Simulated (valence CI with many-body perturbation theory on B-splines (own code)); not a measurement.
# Which ion has this spectrum?

A relativistic CI+MBPT calculation for an atom or ion with 7 electrons gives these levels (eV):

| J | Parity | E | g |
| --- | --- | --- | --- |
| 3/2 | odd | 0 | 1.27 |
| 3/2 | odd | 6020 | 1.41 |
| 5/2 | odd | 6038 | 1.13 |
| 1/2 | odd | 6129 | 0.56 |
| 5/2 | even | 6592 | 1.40 |
| 1/2 | even | 6759 | 1.92 |
| 3/2 | even | 6761 | 1.14 |
| 3/2 | odd | 12179 | 1.26 |
| 3/2 | even | 12667 | 1.57 |
| 5/2 | even | 12709 | 1.25 |
| 1/2 | even | 12829 | 1.30 |
| 3/2 | even | 12829 | 0.96 |
| 3/2 | odd | 13462 | 1.27 |
| 1/2 | even | 15722 | 1.96 |

The energies are calculated, and their last digits are not significant.

Problem. Which is it?
A. Md94+
B. Lr96+
C. Cf91+
D. Fm93+

Solution. D. Fm93+, ground level (2s^2 2p1/2^2 2p3/2) J=3/2.

Time and hardware: the run behind this took 2.2 min of wall time on one thread of Arm Neoverse V1. The host was shared with other jobs.
